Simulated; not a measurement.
Results of a calculation; reference values are marked as such.
Problem. Numerical settings for neutral berkelium, [Rn] 5f9 7s2. Level of theory: Dirac Kohn-Sham, PBEsol, spin-unpolarised, spherical densities, finite nucleus; open shells fill j = l - 1/2 first; Fermi nuclear charge, rms radius 5.82 fm (estimated from 0.836 A^(1/3) + 0.57 fm) (a radial shooting solver on a logarithmic mesh with Libxc functionals). The defaults (mesh step 0.008 in ln r, mesh end at 40 bohr or more with all orbitals vanishing there, Anderson mixing 0.5 over 9 steps, residual threshold near 1e-9 with the energy settled to 1e-9 hartree or 1e-11 of itself, here a cap of 67 iterations) give E = -32191.560 hartree and 5f7/2 at -2.656 eV in 16 iterations. Run on one thread of a shared host, so times are rough (Arm Neoverse V1): 0.23 s of CPU time, 0.23 s wall, 16 iterations on 2440 mesh points. One setting is changed at a time: mesh step in ln r 0.003; mesh step in ln r 0.05; mesh step in ln r 0.012; mesh end (bohr) 20; mesh end (bohr) 12; residual threshold 1e-16; residual threshold 1e-13; mixing 0.01; linear mixing, mixing 1; linear mixing, mixing 0.5; mixing history 2; iteration cap 3. Which runs fail to converge, and which converge to a wrong energy?

Solution. Not converged within the cap: residual threshold 1e-16; mixing 0.01; linear mixing, mixing 1; iteration cap 3. No run marked as converged misses the energy by more than 1 mhartree.
